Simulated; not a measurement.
A structure drawn as `CC(O)C(=O)OC(C(F)(F)F)C(F)(F)F`, with this starting geometry:

Cartesian coordinates in Å:
```
C 1.7007 -2.0659 -0.6716
C 0.5730 -2.1457 0.3228
O -0.0544 -3.4335 0.2151
C -0.4742 -0.9611 0.0499
O -1.6210 -1.1393 0.0042
O 0.2019 0.1928 -0.0022
C -0.6927 1.3687 -0.1642
C 0.0241 2.4738 -0.8878
F 0.4462 2.0323 -2.0520
F -0.7418 3.5392 -1.0581
F 1.1538 2.8737 -0.1753
C -1.1429 1.9071 1.1801
F -1.7394 0.9049 1.8920
F -1.9675 2.9124 1.0557
F -0.0727 2.3320 1.9366
H 2.2836 -1.2432 -0.5830
H 2.3453 -3.0113 -0.5333
H 1.3284 -2.2148 -1.6887
H 0.9459 -2.0442 1.3536
H -0.9766 -3.3355 0.5816
H -1.5196 1.0576 -0.7755
```

Total charge 0; spin multiplicity 1.

(1) Relax it with the program at PBE-D4/def2-SVP and then PBE0-D4/def2-TZVP. Is the drawn bonding still there?

(2) Give the relaxed structure. (An estimate is asked.)

Atoms count as bonded under 1.1 times the sum of their covalent radii (H–H under 0.85 Å, pairs among N, O and F under 1.55 Å), and a drawn bond as lost past 1.3 times.

## Answers

(1) Yes, every drawn bond is still there and no new one forms.

(2) The calculation gave: 
Z-matrix (Å, degrees):
```
C
C 1 1.522
H 1 1.092 2 110.4
H 1 1.090 2 108.5 3 -118.6
H 1 1.091 2 111.3 3 121.5
C 2 1.508 1 111.1 3 -59.3
O 2 1.397 1 111.1 3 62.8
H 2 1.100 1 109.0 3 -176.2
O 6 1.198 2 124.3 1 118.6
O 6 1.351 2 111.7 1 -61.4
H 7 0.966 2 107.4 1 -121.1
C 10 1.405 6 116.9 2 178.8
C 12 1.529 10 107.9 6 -115.0
C 12 1.529 10 107.8 6 120.2
H 12 1.093 10 110.7 6 2.6
F 13 1.330 12 110.8 10 177.7
F 13 1.334 12 108.8 10 58.9
F 13 1.329 12 112.6 10 -60.6
F 14 1.330 12 110.8 10 -178.6
F 14 1.334 12 108.8 10 -59.8
F 14 1.328 12 112.6 10 59.8
```
No frequency check was run.

Wall times of runs on this molecule (21 atoms): PBE0-D4/def2-SVP single point, 1.4 s; PBE0-D4/def2-TZVP relaxation, 23 s. They ran on one NVIDIA H100 GPU, with 11 threads (processor not recorded). The program was a development build.
